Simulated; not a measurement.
Values are calculated unless marked as measured or tabulated.
The radon ion Rn2+ inside a hard spherical wall (all orbitals vanish at R), configuration held at [Hg] 6p4 and not refilled when levels cross. Level of theory: scalar-relativistic Kohn-Sham, LDA (Slater exchange, VWN5 correlation), spin-polarised, spherical densities, point nucleus; open shells are filled with parallel spins first (spin-orbit coupling, left out, can overturn this in heavy ions) (a radial shooting solver on a logarithmic mesh with Libxc functionals). Eigenvalues in eV for spin up, with the zero of energy where the potential of the charges vanishes at infinity; a dash marks a level that is unbound or too diffuse for the functional's potential to be trusted. A positive occupied level is held by the wall or, in an anion where self-interaction has pushed it up, behind a barrier. The pressure on the wall is -dE/dV.

R (bohr)	E (hartree)	kinetic (hartree)	e(5p)	e(5d)	e(6s)	e(6p)	e(7s, empty)	e(6d, empty)	pressure (GPa)
free	-23543.2258	27013.347	-147.84	-66.332	-41.373	-25.753	-11.913	-11.139	0
20	-23543.2258	27013.347	-147.84	-66.332	-41.373	-25.753	-11.913	-11.139	< 0.0001
12	-23543.2258	27013.347	-147.84	-66.332	-41.373	-25.753	-11.913	-11.139	< 0.0001
8	-23543.2258	27013.347	-147.84	-66.330	-41.371	-25.751	-11.763	-11.084	0.00285
7	-23543.2255	27013.352	-147.83	-66.316	-41.360	-25.740	-11.404	-10.942	0.0369
6	-23543.2226	27013.386	-147.74	-66.226	-41.286	-25.660	-10.259	-10.457	0.456
5	-23543.1983	27013.610	-147.22	-65.729	-40.886	-25.185	-6.629	-8.817	5.38
4	-23543.0107	27014.915	-144.95	-63.573	-39.071	-22.748	5.365	-3.117	63.8
3.5	-23542.6320	27017.099	-142.03	-60.842	-36.460	-19.013	20.086	4.119	231
2	-23526.6243	27084.760	-100.29	-19.483	31.578	71.759	256.64	132.08	25000
1.5	-23475.7350	27263.986	-32.018	60.244	203.88	275.99	670.06	368.44	215000

Cost: 11 timed runs behind this took 0.54 to 0.65 s of wall time each (median 0.61 s), on one thread (processor not recorded).
